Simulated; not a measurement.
Task: The mean radii <r> (bohr) of the occupied orbitals of an atom or ion are listed with their occupations. Method: scalar-relativistic Kohn-Sham, PBE, spin-polarised, spherical densities, finite nucleus; Fermi nuclear charge, rms radius of each element as measured or else 0.836 A^(1/3) + 0.57 fm; computed with a radial shooting solver on a logarithmic mesh with Libxc functionals.

| orbital | occ. | <r> |
|---|---|---|
| 1s up | 1 | 0.01529 |
| 1s down | 1 | 0.01529 |
| 2s up | 1 | 0.06431 |
| 2s down | 1 | 0.06431 |
| 2p up | 3 | 0.05882 |
| 2p down | 3 | 0.05882 |
| 3s up | 1 | 0.1658 |
| 3s down | 1 | 0.1658 |
| 3p up | 3 | 0.1684 |
| 3p down | 3 | 0.1684 |
| 3d up | 5 | 0.1526 |
| 3d down | 5 | 0.1526 |
| 4s up | 1 | 0.3621 |
| 4s down | 1 | 0.3621 |
| 4p up | 3 | 0.3865 |
| 4p down | 3 | 0.3863 |
| 4d up | 5 | 0.4026 |
| 4d down | 5 | 0.4022 |
| 4f up | 7 | 0.4069 |
| 4f down | 7 | 0.4059 |
| 5s up | 1 | 0.7397 |
| 5s down | 1 | 0.7388 |
| 5p up | 3 | 0.8064 |
| 5p down | 1 | 0.8066 |

Name the element and its charge. Open shells, if any, are filled with parallel spins first.

Result: Z = 85, astatine, charge +19: At19+ in [Kr] 4d10 4f14 5s2 5p4. The 1s radius gives Z: for a bare nucleus <r> = (2 gamma + 1)/(2Z) with gamma = sqrt(1 - (Z/c)^2), 0.01511 bohr for Z = 85, and screening makes it slightly larger (0.01529 here). The occupations add up to 66, and the charge is Z minus that.

The run behind this needed 0.33 s (wall time) on one thread (processor not recorded).
